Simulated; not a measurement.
Born–Oppenheimer molecular dynamics of a periodic cell of 14 atoms, Zr₂S₄N (surface 1T-ZrS2 monolayer, adsorbate N2). It starts from a relaxed structure.

Theory: DFT PBE, scalar-relativistic, plane waves, PAW. Settings: accuracy low, cutoff 420 eV, k mesh 2x2x1, fermi-dirac smearing 0.05 eV, no spin polarisation.

* ensemble: NVE (velocity Verlet)
* time step: 1 fs
* steps asked: 70
* starting velocities drawn for: 600 K
* seed: 967374

Frames 2 fs apart, positions in Å, forces in eV/Å.

Velocities at 0.0 fs (Å/ps):

```
Zr 0.94 -5.97 -2.36
S -0.46 -0.18 -3.48
S 1.89 -2.45 0.09
Zr 0.34 2.41 2.40
S 1.50 6.58 1.84
S -8.72 4.89 -1.22
Zr -0.62 1.03 1.37
S 2.05 -3.42 -6.73
S -2.68 -2.27 -3.18
Zr 2.49 1.23 1.52
S 0.24 2.86 2.67
S -0.39 3.56 3.15
N -8.81 -10.80 3.84
N 3.34 -2.61 -7.20
```

```xyz
14
Lattice="7.3600 0.0000 0.0000 -3.6800 6.3739 0.0000 0.0000 0.0000 13.9000" Properties=species:S:1:pos:R:3:forces:R:3 time_fs=0.0 energy_less_start_eV=0.000 T=600
Zr 0.033 0.006 2.198 -0.01 -0.01 0.00
S 1.875 1.069 3.644 0.00 0.00 0.00
S 0.033 2.131 0.747 0.00 0.00 0.00
Zr -1.805 3.193 2.198 0.00 0.00 0.00
S 0.035 4.256 3.643 0.00 0.00 0.00
S -1.807 5.317 0.747 0.00 0.00 0.00
Zr 3.711 0.007 2.192 0.01 -0.01 0.00
S 5.553 1.069 3.644 0.00 0.00 0.00
S 3.715 2.131 0.746 0.00 0.00 0.00
Zr 1.873 3.191 2.193 0.00 0.01 0.00
S 3.713 4.255 3.644 0.00 0.00 0.00
S 1.876 5.319 0.747 0.00 0.00 0.00
N 1.710 5.228 7.458 0.00 0.00 0.00
N 2.668 5.736 7.259 0.00 0.00 0.00
14
Lattice="7.3600 0.0000 0.0000 -3.6800 6.3739 0.0000 0.0000 0.0000 13.9000" Properties=species:S:1:pos:R:3:forces:R:3 time_fs=2.0 energy_less_start_eV=0.064 T=563
Zr 0.035 -0.006 2.194 -0.01 0.12 -0.01
S 1.874 1.069 3.637 0.00 0.04 0.07
S 0.036 2.126 0.747 -0.03 0.10 0.06
Zr -1.804 3.198 2.202 0.05 -0.07 -0.08
S 0.038 4.269 3.647 -0.05 -0.09 -0.03
S -1.825 5.327 0.745 0.12 -0.11 -0.02
Zr 3.710 0.009 2.195 0.01 0.03 -0.04
S 5.557 1.062 3.631 -0.06 0.09 0.09
S 3.709 2.127 0.739 0.04 0.08 0.07
Zr 1.878 3.194 2.196 -0.06 -0.06 -0.06
S 3.714 4.261 3.649 0.01 -0.06 0.02
S 1.875 5.326 0.753 -0.03 -0.07 -0.07
N 1.694 5.207 7.466 3.26 1.74 -0.73
N 2.673 5.730 7.245 -3.26 -1.74 0.74
14
Lattice="7.3600 0.0000 0.0000 -3.6800 6.3739 0.0000 0.0000 0.0000 13.9000" Properties=species:S:1:pos:R:3:forces:R:3 time_fs=4.0 energy_less_start_eV=0.128 T=527
Zr 0.037 -0.018 2.189 -0.02 0.25 -0.02
S 1.873 1.069 3.630 0.01 0.07 0.14
S 0.040 2.121 0.747 -0.06 0.21 0.11
Zr -1.803 3.203 2.207 0.10 -0.15 -0.15
S 0.041 4.282 3.651 -0.09 -0.18 -0.05
S -1.842 5.337 0.742 0.25 -0.22 -0.05
Zr 3.709 0.011 2.198 0.02 0.07 -0.07
S 5.561 1.055 3.617 -0.12 0.19 0.18
S 3.704 2.123 0.733 0.08 0.15 0.14
Zr 1.883 3.196 2.199 -0.12 -0.13 -0.12
S 3.714 4.266 3.655 0.03 -0.12 0.03
S 1.874 5.333 0.759 -0.06 -0.14 -0.14
N 1.686 5.191 7.471 4.20 2.26 -1.02
N 2.670 5.720 7.233 -4.21 -2.26 1.02
14
Lattice="7.3600 0.0000 0.0000 -3.6800 6.3739 0.0000 0.0000 0.0000 13.9000" Properties=species:S:1:pos:R:3:forces:R:3 time_fs=6.0 energy_less_start_eV=0.096 T=544
Zr 0.039 -0.030 2.184 -0.04 0.38 -0.01
S 1.873 1.068 3.624 0.01 0.11 0.21
S 0.044 2.116 0.748 -0.09 0.31 0.17
Zr -1.803 3.208 2.212 0.15 -0.22 -0.22
S 0.043 4.295 3.654 -0.13 -0.27 -0.08
S -1.859 5.346 0.740 0.38 -0.33 -0.09
Zr 3.708 0.013 2.200 0.02 0.11 -0.11
S 5.565 1.048 3.604 -0.18 0.29 0.27
S 3.699 2.118 0.727 0.11 0.22 0.20
Zr 1.888 3.199 2.202 -0.18 -0.20 -0.18
S 3.715 4.272 3.660 0.04 -0.18 0.05
S 1.873 5.340 0.765 -0.09 -0.21 -0.22
N 1.689 5.181 7.474 2.71 1.47 -0.70
N 2.655 5.703 7.223 -2.71 -1.47 0.70
14
Lattice="7.3600 0.0000 0.0000 -3.6800 6.3739 0.0000 0.0000 0.0000 13.9000" Properties=species:S:1:pos:R:3:forces:R:3 time_fs=8.0 energy_less_start_eV=0.101 T=540
Zr 0.041 -0.041 2.179 -0.06 0.51 0.01
S 1.872 1.068 3.617 0.01 0.15 0.27
S 0.047 2.112 0.748 -0.12 0.40 0.22
Zr -1.802 3.212 2.216 0.20 -0.29 -0.28
S 0.046 4.308 3.658 -0.17 -0.36 -0.10
S -1.875 5.355 0.737 0.52 -0.45 -0.14
Zr 3.706 0.015 2.203 0.02 0.15 -0.15
S 5.569 1.042 3.591 -0.23 0.38 0.36
S 3.694 2.114 0.721 0.14 0.29 0.26
Zr 1.893 3.201 2.205 -0.24 -0.27 -0.24
S 3.716 4.277 3.666 0.06 -0.24 0.07
S 1.872 5.346 0.771 -0.12 -0.27 -0.29
N 1.700 5.174 7.475 -0.88 -0.48 0.25
N 2.634 5.683 7.216 0.88 0.48 -0.24
14
Lattice="7.3600 0.0000 0.0000 -3.6800 6.3739 0.0000 0.0000 0.0000 13.9000" Properties=species:S:1:pos:R:3:forces:R:3 time_fs=10.0 energy_less_start_eV=0.231 T=465
Zr 0.043 -0.053 2.175 -0.09 0.64 0.05
S 1.871 1.068 3.611 0.01 0.18 0.33
S 0.051 2.108 0.749 -0.15 0.49 0.26
Zr -1.801 3.217 2.221 0.25 -0.36 -0.33
S 0.049 4.320 3.661 -0.21 -0.44 -0.11
S -1.891 5.363 0.734 0.67 -0.56 -0.20
Zr 3.705 0.018 2.205 0.02 0.19 -0.18
S 5.572 1.037 3.579 -0.28 0.47 0.44
S 3.689 2.111 0.716 0.17 0.35 0.31
Zr 1.897 3.203 2.207 -0.29 -0.33 -0.29
S 3.716 4.282 3.671 0.07 -0.29 0.08
S 1.871 5.353 0.776 -0.15 -0.34 -0.36
N 1.708 5.166 7.477 -4.41 -2.42 1.31
N 2.615 5.664 7.207 4.41 2.42 -1.31
14
Lattice="7.3600 0.0000 0.0000 -3.6800 6.3739 0.0000 0.0000 0.0000 13.9000" Properties=species:S:1:pos:R:3:forces:R:3 time_fs=12.0 energy_less_start_eV=0.281 T=435
Zr 0.044 -0.064 2.170 -0.13 0.77 0.09
S 1.870 1.069 3.605 0.00 0.20 0.39
S 0.054 2.105 0.750 -0.17 0.57 0.30
Zr -1.800 3.221 2.225 0.30 -0.43 -0.38
S 0.051 4.331 3.664 -0.25 -0.52 -0.13
S -1.907 5.371 0.731 0.81 -0.66 -0.26
Zr 3.704 0.020 2.208 0.03 0.23 -0.22
S 5.575 1.032 3.567 -0.32 0.56 0.51
S 3.684 2.107 0.711 0.19 0.40 0.36
Zr 1.902 3.205 2.210 -0.34 -0.39 -0.34
S 3.717 4.287 3.677 0.08 -0.34 0.09
S 1.870 5.359 0.781 -0.18 -0.40 -0.42
N 1.704 5.152 7.482 -4.16 -2.30 1.32
N 2.607 5.651 7.196 4.16 2.30 -1.31
14
Lattice="7.3600 0.0000 0.0000 -3.6800 6.3739 0.0000 0.0000 0.0000 13.9000" Properties=species:S:1:pos:R:3:forces:R:3 time_fs=14.0 energy_less_start_eV=0.269 T=440
Zr 0.046 -0.075 2.165 -0.18 0.90 0.14
S 1.869 1.069 3.600 0.00 0.23 0.44
S 0.057 2.103 0.752 -0.20 0.64 0.33
Zr -1.799 3.225 2.229 0.34 -0.49 -0.42
S 0.053 4.342 3.667 -0.28 -0.59 -0.14
S -1.921 5.378 0.728 0.95 -0.76 -0.33
Zr 3.703 0.022 2.210 0.03 0.27 -0.25
S 5.578 1.027 3.556 -0.36 0.64 0.58
S 3.680 2.105 0.706 0.21 0.45 0.40
Zr 1.906 3.207 2.213 -0.39 -0.44 -0.38
S 3.718 4.291 3.683 0.09 -0.38 0.10
S 1.868 5.364 0.786 -0.21 -0.46 -0.49
N 1.690 5.132 7.490 -0.47 -0.26 0.16
N 2.611 5.644 7.180 0.46 0.26 -0.15
14
Lattice="7.3600 0.0000 0.0000 -3.6800 6.3739 0.0000 0.0000 0.0000 13.9000" Properties=species:S:1:pos:R:3:forces:R:3 time_fs=16.0 energy_less_start_eV=0.380 T=376
Zr 0.048 -0.085 2.161 -0.23 1.02 0.20
S 1.868 1.070 3.595 -0.01 0.24 0.48
S 0.060 2.101 0.754 -0.22 0.70 0.36
Zr -1.798 3.229 2.233 0.38 -0.55 -0.45
S 0.054 4.352 3.670 -0.30 -0.66 -0.15
S -1.934 5.384 0.724 1.08 -0.85 -0.40
Zr 3.702 0.025 2.213 0.04 0.30 -0.28
S 5.580 1.024 3.546 -0.39 0.71 0.65
S 3.675 2.102 0.702 0.22 0.49 0.44
Zr 1.911 3.209 2.215 -0.44 -0.49 -0.42
S 3.719 4.295 3.688 0.10 -0.41 0.10
S 1.866 5.369 0.790 -0.23 -0.51 -0.54
N 1.674 5.111 7.499 2.88 1.61 -1.02
N 2.615 5.638 7.165 -2.88 -1.61 1.03
14
Lattice="7.3600 0.0000 0.0000 -3.6800 6.3739 0.0000 0.0000 0.0000 13.9000" Properties=species:S:1:pos:R:3:forces:R:3 time_fs=18.0 energy_less_start_eV=0.496 T=308
Zr 0.049 -0.095 2.156 -0.28 1.14 0.26
S 1.867 1.071 3.591 -0.02 0.25 0.52
S 0.062 2.101 0.756 -0.24 0.75 0.38
Zr -1.796 3.233 2.237 0.42 -0.60 -0.48
S 0.056 4.362 3.673 -0.33 -0.72 -0.16
S -1.945 5.389 0.720 1.21 -0.93 -0.46
Zr 3.700 0.027 2.215 0.04 0.33 -0.30
S 5.582 1.021 3.536 -0.41 0.77 0.70
S 3.671 2.101 0.698 0.23 0.52 0.47
Zr 1.915 3.210 2.217 -0.48 -0.53 -0.46
S 3.720 4.298 3.694 0.10 -0.43 0.10
S 1.864 5.373 0.793 -0.25 -0.55 -0.59
N 1.666 5.095 7.505 4.05 2.29 -1.51
N 2.612 5.628 7.152 -4.06 -2.29 1.52
14
Lattice="7.3600 0.0000 0.0000 -3.6800 6.3739 0.0000 0.0000 0.0000 13.9000" Properties=species:S:1:pos:R:3:forces:R:3 time_fs=20.0 energy_less_start_eV=0.499 T=304
Zr 0.051 -0.105 2.152 -0.33 1.24 0.32
S 1.866 1.073 3.588 -0.03 0.26 0.55
S 0.065 2.101 0.759 -0.25 0.78 0.40
Zr -1.794 3.237 2.241 0.45 -0.64 -0.50
S 0.056 4.370 3.675 -0.35 -0.77 -0.16
S -1.955 5.393 0.715 1.32 -1.00 -0.51
Zr 3.699 0.030 2.217 0.05 0.35 -0.33
S 5.583 1.019 3.527 -0.43 0.82 0.75
S 3.668 2.100 0.695 0.24 0.55 0.50
Zr 1.919 3.211 2.219 -0.51 -0.56 -0.48
S 3.721 4.301 3.700 0.11 -0.45 0.09
S 1.862 5.377 0.795 -0.26 -0.58 -0.62
N 1.669 5.084 7.508 2.88 1.64 -1.13
N 2.599 5.612 7.143 -2.89 -1.64 1.14
14
Lattice="7.3600 0.0000 0.0000 -3.6800 6.3739 0.0000 0.0000 0.0000 13.9000" Properties=species:S:1:pos:R:3:forces:R:3 time_fs=22.0 energy_less_start_eV=0.500 T=303
Zr 0.052 -0.114 2.148 -0.37 1.33 0.38
S 1.865 1.074 3.585 -0.04 0.26 0.57
S 0.067 2.102 0.762 -0.27 0.81 0.41
Zr -1.793 3.240 2.244 0.48 -0.68 -0.52
S 0.057 4.378 3.678 -0.36 -0.82 -0.17
S -1.964 5.396 0.709 1.40 -1.05 -0.55
Zr 3.698 0.033 2.219 0.05 0.37 -0.35
S 5.583 1.018 3.519 -0.43 0.85 0.79
S 3.664 2.099 0.692 0.25 0.57 0.52
Zr 1.922 3.212 2.221 -0.54 -0.59 -0.50
S 3.722 4.303 3.707 0.11 -0.45 0.07
S 1.859 5.380 0.797 -0.27 -0.61 -0.65
N 1.679 5.078 7.507 -0.38 -0.22 0.16
N 2.578 5.592 7.137 0.38 0.22 -0.15
```

Of the whole run (70 fs, mean temperature of the second half 312 K): The conserved energy stayed within 0.4 meV per atom of its start (net change 0.091 meV per atom), so the integration is sound. The temperature averaged 0.52 of the 600 K drawn at the start: a run that starts near a minimum puts about half its kinetic energy into the potential. A run of 0.07 ps of so small a system gives no equilibrium averages. Limits of this set-up: slab without dipole correction, no dispersion correction for a molecule that may bind weakly, low accuracy level.

Time of the run: 7.2 min on 1 CPU thread of a shared host.
